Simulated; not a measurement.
Gas-phase electronic energies from the program, PBE0-D4/def2-TZVP geometries. CCSD(T)/CBS is the MP2 limit (def2-TZVPP, def2-QZVPP) plus CCSD(T) − MP2 in def2-TZVPP, frozen cores. This one scheme is used for every species. DFT in def2-TZVPP. B3LYP here is the variant with VWN-RPA as its local correlation; programs differ in this. Each species was taken in one conformer, which may not be the lowest.

Consider the formal exchange of groups at a C–Al bond: `[NH2][AlH][CH2][SiH2]Cl` + `N=CO` → `N=C(O)C[SiH2]Cl` + `[NH2][AlH2]`.

```csv
level,ΔE (kcal/mol),difference from CCSD(T)/CBS
PBE-D4,10.2,0.0
r2SCAN-D4,10.2,0.0
PBE0-D4,10.0,-0.2
B3LYP-D4,9.9,-0.3
ωB97X-V,8.9,-1.3
ωB97M-V,9.9,-0.3
B2PLYP,9.7,-0.5
PBE,10.0,-0.2
r2SCAN,10.2,0.0
PBE0,9.7,-0.5
B3LYP,9.5,-0.7
HF/def2-TZVPP,7.6,-2.6
MP2/def2-TZVPP,10.0,-0.2
SCS-MP2/def2-TZVPP,9.3,-0.9
CCSD/def2-TZVPP,9.4,-0.8
CCSD(T)/def2-TZVPP,9.7,-0.5
HF/def2-QZVPP,7.6,-2.6
MP2/def2-QZVPP,10.3,0.1
SCS-MP2/def2-QZVPP,9.6,-0.6
HF/CBS(def2),7.6,-2.6
MP2/CBS(def2),10.5,0.3
CCSD/CBS(def2),10.0,-0.2
CCSD(T)/CBS,10.2,0
```

Largest T1 diagnostic among the species: 0.014.

In def2-TZVPP, CCSD(T) changes the Hartree–Fock value by +2.1 kcal/mol (the triples alone add +0.2 kcal/mol) and MP2 changes it by +2.4 kcal/mol.

CCSD(T)/CBS has its own doubt, a few kJ/mol and more with outer-core shells, so smaller differences from it don't rank the levels.

Wall times of runs on species here (6 to 12 atoms): PBE0-D4/def2-TZVPP single point (4 runs), 0.85 to 3.1 s each on 2 to 4 threads, plus one NVIDIA H100 GPU for one of the runs; CCSD(T)/def2-QZVPP single point (2 runs), 77 s to 9.2 min each on 2 threads. They ran on various AMD EPYC, Arm Neoverse and Intel Xeon processors (where recorded). Some hosts and some GPUs were shared, and the program was a development build.
